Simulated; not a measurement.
Relaxation of CH$_{5}$AlBrFSi (10 atoms, charge 0, multiplicity 1), to a largest force component of 0.015 eV/Å in at most 40 steps.

All numbers below come from an electronic-structure code, RHF/def2-SVP.

```xyz
10
Properties=species:S:1:pos:R:3
F -2.671 1.040 0.716
C -1.390 0.808 0.939
Br -0.446 2.470 1.130
Al -0.562 -0.201 -0.597
Si 1.634 -0.867 -0.587
H -1.291 0.225 1.866
H -1.537 -0.582 -1.835
H 1.985 -1.575 -1.811
H 1.883 -1.708 0.636
H 2.480 0.341 -0.454
```

Q: Where does it end, and by what steps?

A: It did not converge within its limit. After 39 steps the energy has fallen by 0.539 eV; H7 moved furthest, 1.11 Å. Parted: C2–Br3. Joined: Br3–Al4.

```
step  energy less start (eV)  largest force component (eV/Å)  accepted
   0                  0.0000                           2.315       yes
   2                 -0.3548                           0.443       yes
   4                 -0.4120                           0.443       yes
   6                 -0.4626                           0.773       yes
   8                 -0.4823                           0.407        no
  10                 -0.5009                           0.259       yes
  12                 -0.4673                           0.816        no
  14                 -0.5178                           0.058       yes
  16                 -0.5234                           0.092       yes
  18                 -0.5242                           0.063       yes
  20                 -0.5248                           0.060       yes
  22                 -0.5217                           0.254        no
  24                 -0.5256                           0.103       yes
  26                 -0.5288                           0.149       yes
  28                 -0.5330                           0.066       yes
  30                 -0.5363                           0.105       yes
  32                 -0.5368                           0.149       yes
  34                 -0.5385                           0.037       yes
  36                 -0.5389                           0.018       yes
  38                 -0.5395                           0.044       yes
  39                 -0.5394                           0.051        no
```

```xyz
10
Properties=species:S:1:pos:R:3
F -2.898 0.350 1.001
C -1.638 0.181 0.981
Br -0.505 2.451 0.622
Al -0.459 0.403 -0.700
Si 1.693 -0.803 -0.510
H -1.268 0.082 2.003
H -1.342 0.494 -2.003
H 1.638 -2.140 -1.166
H 2.059 -1.029 0.917
H 2.803 -0.038 -1.142
```

Run time: 3 min on 2 threads of Arm Neoverse N1, on a shared host, peak memory 0.29 GiB.
